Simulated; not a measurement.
A set of 12 reactions (bond dissociation), with CCSD(T)/CBS values in kJ/mol:

| reaction | ΔE |
| --- | --- |
| `C#[C][Sn]([F])([F])[F]` → F• + `C#[C][Sn]([F])[F]`• | 498.1 |
| `[F][Al]([Cl])[Br]` → `[Cl][Al][Br]`• + F• | 657.1 |
| `N[SiH2][SiH](F)Br` → `F[SiH]Br`• + `N[SiH2]`• | 333.7 |
| `OB(O)S` → `O[B]S`• + `[OH]`• | 623.5 |
| `FC(F)I` → `F[CH]F`• + I• | 264.6 |
| `[CH3][InH][CH2]Br` → Br• + `[CH2][InH][CH3]`• | 323.4 |
| `[CH3][Ga]([F])[SiH3]` → F• + `[CH3][Ga][SiH3]`• | 577.6 |
| `C[O][GaH2]` → `[CH3]`• + `[O][GaH2]`• | 402.3 |
| `[OH][GeH2][SiH2][SiH3]` → `[OH][GeH2]`• + `[SiH2][SiH3]`• | 313.4 |
| `[OH][In]([OH])[SH]` → `[OH][In][SH]`• + `[OH]`• | 379.4 |
| `[CH3][InH][CH2]F` → `[CH2][InH][CH3]`• + F• | 447.5 |
| `ICI` → `I[CH]I`• + H• | 437.6 |

Program: an electronic-structure code. Geometries: PBE0-D4/def2-TZVP. ΔE: electronic, gas phase. CCSD(T)/CBS adds triple-zeta CCSD(T) − MP2 to the extrapolated MP2 energy (def2 sets, frozen cores). This one scheme is used for every species, atoms too. Functionals use def2-TZVPP. B3LYP here is the variant with VWN-RPA as its local correlation; programs differ in this. No spin–orbit coupling; open shells (•) take unrestricted orbitals. Spin–orbit coupling would lower the free atoms: a little for F; clearly for Br; strongly for I. Elements past krypton have def2 core potentials. Bonds to Br, Ga, Ge, I, In, Sn are less sure, by a few kJ/mol each and by 10 to 20 or more in all where they break to atoms, as the def2 sets lack core-valence functions. Scalar relativity is left out up to krypton. Each species was taken in one conformer, which may not be the lowest. Close contacts that the SMILES don't draw, and that count in the energies: Br···In 3.07 Å in `[CH3][InH][CH2]Br`.

(1) Give the mean, mean absolute and largest difference (level minus CCSD(T)/CBS, kJ/mol) for: PBE-D4, r2SCAN-D4, PBE0-D4, B3LYP-D4, ωB97X-V, ωB97M-V, r2SCAN, PBE0, MP2/def2-TZVPP, CCSD/def2-TZVPP, CCSD(T)/def2-TZVPP, HF/def2-QZVPP, SCS-MP2/def2-QZVPP, MP2/CBS(def2). (Best estimate.)

The largest T1 diagnostic in the set is 0.020, for `[OH][In][SH]`• (customary mark 0.045).

CCSD(T)/CBS is a level of theory with its own doubt, and the functionals carry their triple-zeta basis error, so these figures describe this set and don't rank the functionals.

Answers

(1) The calculation gave: 
| level | mean | mean absolute | largest |
| --- | --- | --- | --- |
| PBE-D4 | -13.1 | 16.9 | -28.4 |
| r2SCAN-D4 | -27.9 | 27.9 | -37.9 |
| PBE0-D4 | -23.2 | 23.2 | -38.5 |
| B3LYP-D4 | -26.5 | 26.5 | -43.0 |
| ωB97X-V | -8.9 | 9.0 | -18.0 |
| ωB97M-V | -10.2 | 10.7 | -23.0 |
| r2SCAN | -29.2 | 29.2 | -39.4 |
| PBE0 | -27.3 | 27.3 | -40.3 |
| MP2/def2-TZVPP | 7.1 | 10.4 | 25.2 |
| CCSD/def2-TZVPP | -27.0 | 27.0 | -36.7 |
| CCSD(T)/def2-TZVPP | -16.6 | 16.6 | -24.2 |
| HF/def2-QZVPP | -150.1 | 150.1 | -194.4 |
| SCS-MP2/def2-QZVPP | 7.6 | 8.0 | 17.9 |
| MP2/CBS(def2) | 23.7 | 23.7 | 37.8 |

Wall times of runs on species here (2 to 12 atoms): PBE-D4/def2-TZVPP single point (27 runs), 0.45 to 18 s each on 2 to 4 threads; B3LYP-D4/def2-TZVPP single point (27 runs), 0.36 to 12 s each on 2 to 4 threads; B97M-V/def2-TZVPP single point (23 runs), 0.96 to 27 s each on 2 to 4 threads; wB97M-V/def2-TZVPP single point (27 runs), 1.1 to 24 s each on 2 to 4 threads; PBE0-D4/def2-TZVP relaxation (27 runs), 1.4 s to 2.2 min each on 2 to 4 threads; CCSD(T)/def2-TZVPP single point (27 runs), 1.1 s to 6 min each on 2 to 4 threads, plus one NVIDIA H100 GPU for 2 of the runs. They ran on various AMD EPYC, Arm Neoverse and Intel Xeon processors (where recorded). Some hosts and some GPUs were shared, so the times are rough. The program was a development build.
